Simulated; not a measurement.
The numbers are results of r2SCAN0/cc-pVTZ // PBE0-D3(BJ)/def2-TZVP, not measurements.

Input:
```yaml
crystal:
  periodic: [false, false, false]
  atoms:
    - { symbol: C, position_ang: [2.522697, -0.108193, -0.166093] }
    - { symbol: C, position_ang: [1.318762, -0.097458, -0.18619] }
    - { symbol: C, position_ang: [-0.067645, -0.067653, -0.167001] }
    - { symbol: C, position_ang: [-1.222694, -0.275328, -0.716022] }
    - { symbol: C, position_ang: [-1.276195, 0.291709, 0.659885] }
    - { symbol: H, position_ang: [3.586778, -0.121616, -0.157826] }
    - { symbol: H, position_ang: [-1.787572, -0.616455, -1.566658] }
    - { symbol: H, position_ang: [-1.523689, 1.343687, 0.801746] }
    - { symbol: H, position_ang: [-1.550444, -0.348693, 1.49816] }
basis:
  gaussian: { orbitals: cc-pVTZ }
hamiltonian:
  xc: r2scan0
```

Output:

```
WARN dft: RAYON_NUM_THREADS=2 ignored (pool sized by the plan → 2); use --threads N
Functional definition: r2SCAN0
1105 factors; their error is unknown
mean field evaluation 1: about -5237.5940 eV, gradient 5.0e1 eV
mean field evaluation 2: about -5238.6289 eV, gradient 4.5e1 eV
mean field evaluation 4: about -5243.4333 eV, gradient 4.0e0 eV
mean field evaluation 8: about -5243.4756 eV, gradient 5.7e-2 eV
mean field evaluation 16: about -5243.4705 eV, gradient 6.3e-5 eV
mean field -5243.47046862 eV, -192.6939855699 hartree, gradient 6.3e-5 eV, S^2 0.000000; 0 other end points of the search recorded, 0 dependent functions left out
reference -5243.47047699 eV, -192.6939858774 hartree; 17, 17 occupied and 189, 189 virtual orbitals, 1105 factors
Total energy: -5243.47047699 eV, -192.6939858774 hartree
```
